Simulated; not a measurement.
Family: H-ended C [110] rods of face-fused adamantane cages. All species are isolated molecules in the gas phase. Each species was relaxed from one start; no search for lower structures was made at this level. Strings in code marks are SMILES.

Level of theory: PBE0-D3(BJ)/def2-SVP // PBE-D3(BJ)/def2-SVP run with an electronic-structure code.

| species | dipole moment (D) | LUMO (eV) | HOMO–LUMO gap (eV) |
|---|---|---|---|
| C10H16 rod of 1 cage `C1C2CC3CC1CC(C2)C3` | 0.00 | ? | 9.07 |
| C18H24 rod of 3 cages `C1C2C3CC4CC2C2C5CC6CC(C15)C3C2(C4)C6` | 0.05 | 1.24 | 8.44 |
| C22H28 rod of 4 cages `C1C2CC3C4CC56CC7CC8C9CC(C2)(C(C14)C85)C3C6C9C7` | 0.00 | 1.30 | 8.31 |
| C30H36 rod of 6 cages `C1C2CC3C4CC56CC78CC9CC%10C%11CC%12%13CC(C2)(C(C14)C5C%12C%107)C3C6C%13C8C%11C9` | 0.00 | ? | 8.12 |
| C38H44 rod of 8 cages | 0.00 | 1.37 | 8.00 |
| C46H52 rod of 10 cages | ? | 1.37 | ? |

Task: Complete the blanks.

Result: 
- C10H16 rod of 1 cage `C1C2CC3CC1CC(C2)C3`, LUMO (eV): 1.26
- C30H36 rod of 6 cages `C1C2CC3C4CC56CC78CC9CC%10C%11CC%12%13CC(C2)(C(C14)C5C%12C%107)C3C6C%13C8C%11C9`, LUMO (eV): 1.35
- C46H52 rod of 10 cages, dipole moment (D): 0.00
- C46H52 rod of 10 cages, HOMO–LUMO gap (eV): 7.91
